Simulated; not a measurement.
Species: the berkelium anion Bk-. Configuration: [Rn] 5f10 7s2.

Calculated with a radial shooting solver on a logarithmic mesh with Libxc functionals: scalar-relativistic Kohn-Sham, LDA (Slater exchange, VWN5 correlation), spin-unpolarised, spherical densities, point nucleus; hard spherical wall at 3 bohr.

Energy parts (eV):
total: -872317.65
kinetic: 1053975.49
electron-nucleus: -2238627.06
Hartree: 326130.90
exchange-correlation: -13796.98

Orbitals (lengths in bohr, moments of r in powers of bohr):
orbital  occ.  eigenvalue (eV)   <1/r>
1s          2        -132233.0   136.0
2s          2        -25204.18   32.06
2p          6        -20492.59   25.85
3s          2        -6438.306   11.74
3p          6        -5148.254   10.02
3d         10        -4125.889   9.235
4s          2        -1658.449   5.139
4p          6        -1238.468   4.445
4d         10        -849.8059   4.013
4f         14        -448.9372   3.676
5s          2        -345.3189   2.361
5p          6        -212.1074   2.011
5d         10         -81.9311   1.673
6s          2         -20.2802  0.9678
6p          6           9.3489  0.7850
5f         10          32.8955   1.075
6d          0          40.0653  0.6743
7s          2          54.8737  0.7327
6f          0          79.8419  0.8019
7p          0          80.7540  0.7750

The highest occupied level is 7s at 54.874 eV. The configuration is held as typed, so some empty levels lie below it. The pressure on the wall is 1920 GPa. Summed over all electrons, <r^2> = 61.55 bohr^2, which gives a Langevin (diamagnetic) susceptibility term of -48.8 x 10^-6 cm^3/mol. The density falls to 0.001 e/bohr^3 at r = 2.91 bohr.

Timing: the calculation behind this took 0.17 s on one thread (processor not recorded).
